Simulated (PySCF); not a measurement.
Species: C2H12O2SSi3.
Numbering: `[CH3:1][S:2](=[O:3])(=[O:4])[C:5]([SiH3:6])([SiH3:7])[SiH3:8]` (hydrogens: H9, H10, H11 on C1; H12, H13, H14 on Si6; H15, H16, H17 on Si7; H18, H19, H20 on Si8)

Cartesian coordinates in Å at the PBE0-D3(BJ)/def2-SVP level; atoms count from 1:
```xyz
20
C2H12O2SSi3 angstrom
C      2.322   -0.693    0.351
S      1.293    0.399   -0.613
O      1.377   -0.054   -2.004
O      1.670    1.769   -0.264
C     -0.396    0.138   -0.083
Si    -1.353    1.706   -0.647
Si    -0.613    0.005    1.799
Si    -1.108   -1.377   -0.994
H      1.998   -1.731    0.208
H      2.300   -0.394    1.407
H      3.330   -0.547   -0.061
H     -2.787    1.287   -0.708
H     -1.204    2.791    0.362
H     -0.896    2.134   -1.995
H     -0.233   -1.364    2.265
H     -2.052    0.249    2.107
H      0.238    1.020    2.483
H     -1.428   -1.053   -2.410
H     -0.148   -2.516   -0.904
H     -2.362   -1.756   -0.273
```

All values: PBE0/pcSseg-1 (PySCF, non-relativistic), on one gas-phase PBE0-D3(BJ)/def2-SVP geometry that isn't relaxed in the solvent. The solvent is an IEF-PCM continuum (van der Waals radii × 1.2). Specific hydrogen bonds and non-electrostatic terms are outside this model.

Gas phase at PBE0/pcSseg-1: HOMO -8.47 eV, LUMO -0.21 eV, dipole 3.74 D.

What does the continuum do to the energy, the frontier levels and the dipole at PBE0/pcSseg-1 in chloroform and tetrahydrofuran?

| solvent | ε | E(solvent) − E(gas) (kcal/mol) | polarisation term (kcal/mol) | distortion of the solute (kcal/mol) | HOMO (eV) | LUMO (eV) | dipole (D) |
| --- | --- | --- | --- | --- | --- | --- | --- |
| chloroform | 4.711 | -6.02 | -6.85 | 0.83 | -8.51 | -0.02 | 4.76 |
| tetrahydrofuran | 7.426 | -6.94 | -8.07 | 1.13 | -8.53 | 0.00 | 4.95 |

The polarisation term is half the interaction of the solute with the surface charges that it induces; the rest is the cost of distorting the solute's density. The sum is the electrostatic part of solvation alone. From chloroform to tetrahydrofuran the lowering changes by a factor 1.15, Onsager's factor (ε − 1)/(2ε + 1) by 1.14 and ε itself by 1.6.

Which radius a makes the point-dipole formula ΔE = −[(ε − 1)/(2ε + 1)]·μ²/a³ give the value in tetrahydrofuran, with the gas-phase dipole?

μ = 1.473 au and |ΔE| = 0.01106 Eh give a = 2.27 Å; the farthest nucleus lies 3.38 Å from the centroid of the nuclei, so such a sphere wouldn't even hold the nuclei. The formula assumes a rigid point dipole at the centre of a sphere.

Give the dipole vector in the frame of the coordinates (D, pointing from negative to positive charge), gas and tetrahydrofuran.

Gas (-0.96, -2.32, 2.78), solvent (-1.19, -3.11, 3.65). Its length changes by +32 % and its direction by 1°.

Which IAO charges (PBE0/pcSseg-1) respond most in chloroform (means over atoms taken as equivalent)?

```json
{"atoms": "O3/O4", "environment": "sulfonyl oxygen", "gas (e)": "-0.884", "solvent (e)": "-0.906", "change": "-0.022"}
{"atoms": "H9/H10/H11", "environment": "methyl hydrogen", "gas (e)": "+0.179", "solvent (e)": "+0.188", "change": "+0.009"}
{"atoms": "H12 (×9)", "environment": "Si–H hydrogen", "gas (e)": "-0.098", "solvent (e)": "-0.096", "change": "+0.002"}
{"atoms": "C1", "environment": "S-methyl carbon", "gas (e)": "-0.618", "solvent (e)": "-0.616", "change": "+0.002"}
{"atoms": "C5", "environment": "sp3 carbon bound to sulfur", "gas (e)": "-0.987", "solvent (e)": "-0.986", "change": "+0.001"}
{"atoms": "S2", "environment": "sulfonyl sulfur", "gas (e)": "+1.979", "solvent (e)": "+1.979", "change": "0.000"}
{"atoms": "Si6/Si7/Si8", "environment": "SiH3 silicon", "gas (e)": "+0.578", "solvent (e)": "+0.578", "change": "0.000"}
```

Which Mayer bond orders change most in chloroform?

```json
{"bond": "S2–O4", "length (Å)": "1.464", "gas": "1.674", "solvent": "1.651", "change": "-0.023"}
{"bond": "S2–O3", "length (Å)": "1.465", "gas": "1.655", "solvent": "1.633", "change": "-0.022"}
{"bond": "C1–S2", "length (Å)": "1.783", "gas": "0.915", "solvent": "0.929", "change": "+0.014"}
{"bond": "S2–C5", "length (Å)": "1.789", "gas": "0.862", "solvent": "0.874", "change": "+0.012"}
{"bond": "C5–Si7", "length (Å)": "1.899", "gas": "0.794", "solvent": "0.784", "change": "-0.010"}
{"bond": "C1–H11", "length (Å)": "1.098", "gas": "0.935", "solvent": "0.928", "change": "-0.007"}
{"bond": "Si6–H12", "length (Å)": "1.495", "gas": "0.928", "solvent": "0.934", "change": "+0.006"}
{"bond": "Si8–H20", "length (Å)": "1.496", "gas": "0.924", "solvent": "0.930", "change": "+0.006"}
```

Time: 88 s; peak memory 1.3 GiB. Hardware: an Arm Neoverse N1 with one thread, no GPU, shared host with 64 logical CPUs at a one-minute load of 61. This is the whole shielding run at PBE0/pcSseg-1 in tetrahydrofuran, SCF included.
